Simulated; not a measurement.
Abridged output of a molecular run:

```
Functional definition: HF
1220 factors; integrals over basis functions are off by at most 7.9e-4 eV
mean field evaluation 1: about -12706.7652 eV, gradient 2.9e1 eV
mean field evaluation 2: about -12706.9789 eV, gradient 3.0e1 eV
mean field evaluation 4: about -12709.5271 eV, gradient 3.6e0 eV
mean field evaluation 8: about -12709.5798 eV, gradient 2.6e-1 eV
mean field -12709.58026930 eV, -467.0684600337 hartree, gradient 3.2e-6 eV, S^2 0.000000; 0 other end points of the search recorded, 0 dependent functions left out
8 core orbitals not correlated: weight in the atoms' cores, before any rotation towards them, 1.000 or more for the frozen orbitals, at most 0.000 for the correlated occupied ones
reference -12709.58026930 eV, -467.0684600337 hartree; 12, 12 occupied and 185, 185 virtual orbitals, 1220 factors
second order -18.89084481 eV of doubles, -0.00000000 eV of singles
cycle   1  -19.30993730 eV  change   -4.2e-1 eV  update   9.9e-2
cycle   2  -19.81056415 eV  change   -5.0e-1 eV  update   3.2e-2
cycle   3  -19.93646493 eV  change   -1.3e-1 eV  update   1.7e-2
cycle   4  -19.92818304 eV  change    8.3e-3 eV  update   4.3e-3
cycle   5  -19.92660621 eV  change    1.6e-3 eV  update   1.9e-3
cycle   6  -19.92758794 eV  change   -9.8e-4 eV  update   4.5e-4
cycle   7  -19.92741267 eV  change    1.8e-4 eV  update   1.8e-4
cycle   8  -19.92734962 eV  change    6.3e-5 eV  update   5.7e-5
cycle   9  -19.92736233 eV  change   -1.3e-5 eV  update   2.6e-5
perturbative correction -0.75793592 eV, -0.0278536313 hartree
Total energy: -12730.26556754 eV, -467.8286307234 hartree
```

Its atoms:

```xyz
9

C     1.133   -1.049   -0.313
C     0.549   -0.089    0.386
F     1.149    0.363    1.512
Si   -1.078    0.757   -0.012
H     2.079   -1.481   -0.004
H     0.663   -1.419   -1.214
H    -1.603    0.153   -1.262
H    -2.037    0.552    1.103
H    -0.856    2.213   -0.195
```

(1) Which basis set was used?
A. def2-SVP
B. cc-pV(D+d)Z
C. def2-TZVPPD
D. def2-TZVPP

(2) Write the keys of the input that set method, charge and spin (a neutral closed shell needs none for the last two).

## Answers

(1) D. It gives 205 functions.

(2) 
```yaml
correlation: {method: ccsd_t}
```

Wall times of runs on this molecule (9 atoms): CCSD(T)/def2-SVP single point, 2.1 s; CCSD(T)/def2-TZVPP single point, 56 s. They ran on 2 threads of Arm Neoverse V2. The hosts were shared with other jobs. The program was a development build.
